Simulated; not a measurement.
Program: an electronic-structure code. Geometries: PBE0-D4/def2-TZVP. ΔE: electronic, gas phase. CCSD(T)/CBS is the MP2 limit (def2-TZVPP, def2-QZVPP) plus CCSD(T) − MP2 in def2-TZVPP, frozen cores. This one scheme is used for every species. DFT in def2-TZVPP. For Br, Ge outer-core shells are correlated without core-valence functions, which leaves a few kJ/mol of doubt a bond. Scalar relativity is left out up to krypton.

`[CH3][Ge]([CH3])([CH3])[Br]` + H₂ → `[CH3][GeH]([CH3])[CH3]` + HBr  (hydrogenolysis of a Ge–Br bond)

`[CH3][Ge]([CH3])([CH3])[Br]`:

Cartesian coordinates in Å:
```
C 1.038 -0.255 1.543
Ge 0.279 0.105 -0.212
C -0.463 -1.489 -1.045
C -0.978 1.591 -0.191
Br 2.063 0.780 -1.568
H 1.789 -1.042 1.474
H 0.251 -0.576 2.230
H 1.508 0.645 1.941
H 0.295 -2.270 -1.104
H -0.811 -1.259 -2.053
H -1.306 -1.858 -0.456
H -1.842 1.337 0.428
H -1.320 1.808 -1.203
H -0.501 2.482 0.217
```

H₂:

Z-matrix (Å, degrees):
```
H
H 1 0.746
```

`[CH3][GeH]([CH3])[CH3]`:

```xyz
14

C    -0.035   -0.317   -1.825
Ge    0.001   -0.504    0.122
C    -1.584    0.338    0.900
C     1.619    0.328    0.841
H     0.841   -0.788   -2.275
H    -0.928   -0.784   -2.243
H    -0.038    0.739   -2.103
H     0.002   -2.009    0.484
H    -1.606    1.402    0.654
H    -1.581    0.237    1.987
H    -2.495   -0.122    0.515
H     2.512   -0.138    0.422
H     1.638    1.391    0.594
H     1.655    0.226    1.927
```

HBr:

Z-matrix (Å, degrees):
```
Br
H 1 1.420
```

```csv
level,ΔE (eV)
PBE-D4,0.91
revPBE-D4,0.94
r2SCAN0,0.92
CCSD(T)/def2-TZVPP,0.88
```

Question: What does CCSD(T)/CBS give? (Best estimate.)

Answer: The calculation gave: +0.92 eV. The listed levels differ from it by -0.01, 0.02, 0.00, -0.04 eV.

Largest T1 diagnostic among the species: 0.009.

Leaving LDA and LC-ωPBE aside and taking each functional with its dispersion term where it has one, the values, not all of them listed here, spread over 0.12 eV, from B97M-V to r2SCAN-D4. From BLYP to BHLYP (50 % exact exchange), in def2-TZVPP and without D4, ΔE moves by +0.03 eV.

CCSD(T)/CBS has its own doubt, a few kJ/mol and more with outer-core shells, so smaller differences from it don't rank the levels.

Wall times of runs on species here (2 to 14 atoms): revPBE-D4/def2-TZVPP single point (4 runs), 0.1 to 4.3 s each on 2 to 4 threads, plus one NVIDIA H100 GPU for one of the runs; LC-wPBE/def2-TZVPP single point (3 runs), 0.55 to 3.7 s each on 2 to 4 threads, plus one NVIDIA H100 GPU for one of the runs; PBE0-D4/def2-TZVP relaxation (4 runs), 0.15 to 23 s each on 2 to 4 threads, plus one NVIDIA H100 GPU for one of the runs; PBE0-D4/def2-TZVP vibrational analysis (4 runs), 0.15 s to 2.5 min each on 2 to 4 threads, plus one NVIDIA H100 GPU for one of the runs. They ran on AMD EPYC 7R13 or Intel Xeon Platinum 8488C (where recorded). Some hosts and some GPUs were shared, and the program was a development build.
